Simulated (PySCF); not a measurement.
# Substituent chemical shifts

Parent skeleton `[CH3:1][S:2](=[O:3])(=[O:4])[c:5]1[cH:6][cH:7][cH:8][s:9]1`; one hydrogen on atom 8 is replaced by X. Hydrogens on one atom are averaged.

PySCF calculation with structure optimised with GFN2-xTB and σ from GIAO-PBE0/pcSseg-1; non-relativistic, one computed conformer, fast rotation and ring inversion assumed for equivalent nuclei, isolated molecule.

Shifts are taken against calculated references (same method and geometry level): 13C and 1H vs TMS; 33S against CS2; 17O against H2O.

Parent (X = H): C1 52.6, S2 281.3, O3/O4 222.3, C5 155.0, C6 136.0, C7 130.7, C8 141.8, S9 233.3, H(C1) 2.84 ppm. Effects are Δδ = δ(X) − δ(H), positive for deshielding.

Problem. Give Δδ (ppm) for X = Cl, OCH3, F, NH2.

Solution. 
| X | SMILES | C1 | S2 | O3/O4 | C5 | C6 | C7 | C8 | S9 | H(C1) |
| --- | --- | --- | --- | --- | --- | --- | --- | --- | --- | --- |
| Cl | CS(=O)(=O)c1ccc(Cl)s1 | -0.2 | -1.2 | -0.1 | -2.7 | -1.0 | +0.5 | +14.3 | +20.7 | -0.03 |
| OCH3 | COc1ccc(S(C)(=O)=O)s1 | -0.1 | -0.9 | -2.1 | -18.9 | +0.1 | -22.5 | +39.7 | -54.0 | -0.06 |
| F | CS(=O)(=O)c1ccc(F)s1 | -0.5 | -0.7 | -1.1 | -13.2 | -2.5 | -18.7 | +42.6 | -40.7 | -0.02 |
| NH2 | CS(=O)(=O)c1ccc(N)s1 | +0.3 | -0.4 | -4.2 | -21.2 | +1.9 | -25.2 | +26.9 | -42.7 | -0.11 |

Problem. Which position responds most, and to which substituents?

Solution. S9: from -54.0 ppm with OCH3 to +20.7 ppm with Cl.

Experimental scales use liquid or dissolved standards, which lie at an offset from isolated H2O (liquid H2O: subtract about 36 ppm).

Time and hardware: 5 timed runs behind this (PBE0/pcSseg-1 NMR shielding; inputs of 15 to 19 atoms) took 33 s to 3.3 min of wall time each (median 55 s), on one thread of Arm Neoverse V1 or Intel Xeon at 2.5 GHz (where recorded). Some hosts were shared with other jobs, which can slow a run.
